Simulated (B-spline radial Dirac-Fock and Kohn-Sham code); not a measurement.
## What relativity does to the binding energies of Am⁴⁺

System: the Am⁴⁺ ion, [Rn] 5f5.

Both columns are ΔSCF binding energies of the configuration average from an atomic code on a B-spline grid: non-relativistic Hartree-Fock with a point nucleus, and Dirac-Fock with a finite nucleus and the Coulomb interaction alone, averaged over the two j levels with weights 2j+1.

```
shell  Hartree-Fock (eV)  Dirac-Fock (eV)  shift (eV)  shift (%)
   1s           108049.4         125845.8   +17796.39     +16.47
   2s            19041.5          23981.6    +4940.11     +25.94
   2p            18417.7          20124.3    +1706.60      +9.27
   3s             4941.0           6217.9    +1276.82     +25.84
   3p             4634.7           5125.1     +490.44     +10.58
   3d             4068.3           4036.5      -31.82      -0.78
   4s             1336.1           1686.7     +350.65     +26.24
   4p             1191.9           1320.3     +128.39     +10.77
   4d              924.5            911.3      -13.29      -1.44
   4f              551.7            507.4      -44.30      -8.03
   5s              340.2            426.3      +86.16     +25.33
   5p              280.8            307.4      +26.59      +9.47
   5d              175.1            167.7       -7.36      -4.21
   5f              58.61            49.59       -9.02     -15.39
   6s              84.60            101.9      +17.27     +20.41
   6p              64.57            68.54       +3.97      +6.16
```

Relativity binds 1s, 2s, 2p, 3s, 3p, 4s, 4p, 5s, 5p, 6s, 6p more strongly, among those listed most of all 4s in relative terms, and 3d, 4d, 4f, 5d, 5f more weakly, because the contracted s and p shells screen the nucleus better.

Values without a named source are computed, but for edge energies of neutral atoms, which are taken from tables.
